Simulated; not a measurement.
Species: hydroxy(trimethoxy)silane, C$_{3}$H$_{10}$O$_{4}$Si (charge 0, singlet). 
Geometry from a B3LYP-D3(BJ)/def2-TZVP optimisation:
SMILES: CO[Si](O)(OC)OC
```xyz
18

C      0.6237     2.1234     1.4500
O     -0.3047     1.4258     0.6319
Si     0.0508     0.1283    -0.2827
O      1.0024     0.4475    -1.5758
O     -1.3558    -0.4583    -0.8586
C     -2.5043    -0.7094    -0.0593
O      0.8735    -0.9057     0.6699
C      1.5134    -2.0897     0.2152
H      0.0768     2.8870     2.0027
H      1.3917     2.6096     0.8423
H      1.1071     1.4461     2.1574
H      0.5728     0.7890    -2.3636
H     -3.2974    -1.0681    -0.7147
H     -2.8374     0.2019     0.4422
H     -2.2975    -1.4730     0.6956
H      2.2211    -1.8692    -0.5869
H      0.7810    -2.8154    -0.1491
H      2.0513    -2.5254     1.0568
```

Basis-set convergence of Hartree-Fock and CCSD correlation energies (hartree) with the program. Correlated levels leave the core frozen unless marked. Spin-orbit coupling is left out. Non-relativistic.

```csv
basis,functions,E(HF),"E(corr, CCSD)"
aug-cc-pV(D+d)Z,283,-708.05164,-1.39606
aug-cc-pV(T+d)Z,607,[?],[?]
```

Problem. Some entries are withheld; supply them.

Solution. 
- aug-cc-pV(T+d)Z, E(HF): -708.19375
- aug-cc-pV(T+d)Z, E(corr, CCSD): -1.66163
